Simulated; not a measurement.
Harmonic frequencies (cm⁻¹) at PBE0-D4/def2-TZVP from the program: 82, 197, 240, 334, 342, 545, 638, 658, 723, 813, 915, 917, 931, 943, 952, 1148, 1434, 1644, 2231, 2234, 2244, 2682, 3137, 3227.

Each molecule was computed in one conformer, which needn't be the lowest.

(1) Which molecule is it?
A. `[SiH3]/C=C\S`
B. `SC1C[SiH2]1`
C. `C=CS[SiH3]`
D. `C=C([SiH3])S`

## Answers

(1) D.

Wall-clock times of runs on species here: PBE0-D4/def2-TZVP vibrational analysis (4 runs), 76 s to 3.6 min each. They ran on 2 threads of various AMD EPYC and Arm Neoverse processors (where recorded). Some shared hosts; development build.
